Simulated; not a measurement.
Th43+, configuration [Kr] 4d10 4f1 (the NIST ground configuration).

Calculated with a radial shooting solver on a logarithmic mesh with Libxc functionals: scalar-relativistic Kohn-Sham, PBEsol, spin-polarised, spherical densities, finite nucleus; open shells are filled with parallel spins first (spin-orbit coupling, left out, can overturn this in heavy ions); Fermi nuclear charge, rms radius 5.7848 fm.

Energy parts (hartree):
part                       energy
total                 -25279.2969
kinetic                29612.7103
electron-nucleus      -60417.3722
Hartree                 5895.0767
exchange-correlation    -369.7116

Orbitals (lengths in bohr, moments of r in powers of bohr; <r^-3> diverges for s and p1/2):
orbital	occ.	eigenvalue (hartree)	<1/r>	<r^-3>	<r^2>
1s down	1	-4106.635	117.9	-	0.0002787
1s up	1	-4106.635	117.9	-	0.0002787
2s up	1	-817.7474	27.77	-	0.004176
2s down	1	-817.7444	27.77	-	0.004176
2p up	3	-696.1152	23.48	43250	0.003691
2p down	3	-696.1126	23.48	43250	0.003691
3s up	1	-255.8679	10.32	-	0.02644
3s down	1	-255.8008	10.32	-	0.02643
3p up	3	-221.7611	9.110	10560	0.02798
3p down	3	-221.6909	9.113	10560	0.02797
3d up	5	-191.4212	8.466	1195	0.02316
3d down	5	-191.3670	8.469	1196	0.02315
4s up	1	-108.8361	4.796	-	0.1106
4s down	1	-108.7471	4.794	-	0.1107
4p up	3	-96.75403	4.322	3265	0.1233
4p down	3	-96.67179	4.320	3260	0.1234
4d up	5	-84.86394	4.004	358.0	0.1255
4d down	5	-84.78111	4.002	357.4	0.1256
4f up	1	-73.48129	3.746	87.78	0.1075
4f down	0	-73.38070	3.745	87.72	0.1076

The highest occupied level is 4f up at -1999.5 eV. Spin moment in Bohr magnetons: 1. The spin density at the nucleus is -17.58 e/bohr^3 (1s 0.04, 2s -4.83, 3s -40.88, 4s 28.09). The density falls to 0.001 e/bohr^3 at r = 0.95 bohr. For comparison, the ionisation energy in NIST's Atomic Spectra Database is 2060 eV (theoretical). In exact Kohn-Sham theory the highest level is minus the ionisation energy, but local and semilocal functionals leave it too shallow, through self-interaction and a potential that decays too fast; potentials with the right tail come closer.

Run time: the calculation behind this took 0.18 s of wall time on one thread (processor not recorded).
